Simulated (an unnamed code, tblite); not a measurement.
Removing and adding an electron: ZrMeCl3 (CH₃Cl₃Zr). The state is a singlet with charge 0. Geometry: PBE-D4/def2-SVP. The unnamed code, gas phase; energy differences of separate SCF runs; the oxidised species was run as a doublet alone; the reduced species was run as a doublet alone.

```xyz
8

Zr    0.0739    0.4501    0.9032
C    -0.0856   -0.5211   -1.0459
H    -1.1532   -0.6673   -1.3240
H     0.4112   -1.5168   -1.0284
H     0.3996    0.0984   -1.8329
Cl    2.3769    0.6021    1.3156
Cl   -1.0527   -0.9767    2.3839
Cl   -0.9701    2.5313    0.6285
```

In the def2 sets Zr takes a core potential; there is no spin–orbit coupling. The xTB rows come from tblite. HOMO above LUMO, or a gap near zero within one spin, warns that the state may not be the lowest or that an electron is smeared out.

```csv
level,−HOMO (eV),vertical IE (eV),−LUMO (eV),vertical EA (eV),HOMO–LUMO gap (eV),IE − EA (eV),remarks
GFN1-xTB,12.37,15.07,10.21,7.48,2.17,7.59,–
GFN2-xTB,11.38,13.96,8.99,6.35,2.38,7.61,–
PBE-D4/def2-TZVP,7.25,10.21,3.18,–,4.08,–,gap within one spin near zero (+1 doublet)
PBE-D4/def2-TZVPD,7.26,–,3.21,0.57,4.05,–,"HOMO above zero (-1 doublet), gap within one spin near zero (-1 doublet)"
r2SCAN-D4/def2-TZVP,7.58,10.33,3.04,–,4.55,–,–
r2SCAN-D4/def2-TZVPD,7.57,–,3.04,0.58,4.53,–,HOMO above zero (-1 doublet)
PBE0-D4/def2-TZVP,8.63,10.52,2.35,–,6.27,–,–
PBE0-D4/def2-TZVPD,8.62,–,2.38,0.77,6.24,–,HOMO above zero (-1 doublet)
```

   A HOMO above zero means that the electron is unbound at that level or that self-interaction error raises the level; the energy of removing that electron tells which. Raw xTB energy differences between charge states are shifted by several eV; the methods need an empirical correction for them.

Time and hardware: inputs of 8 atoms, wall time on Arm Neoverse V1. PBE0-D4/def2-TZVPD single point in the unnamed code (2 runs), 6.5 to 49 s each on 4 threads. The times give a sense of scale. The hosts were shared with other jobs. The unnamed code was a development build.
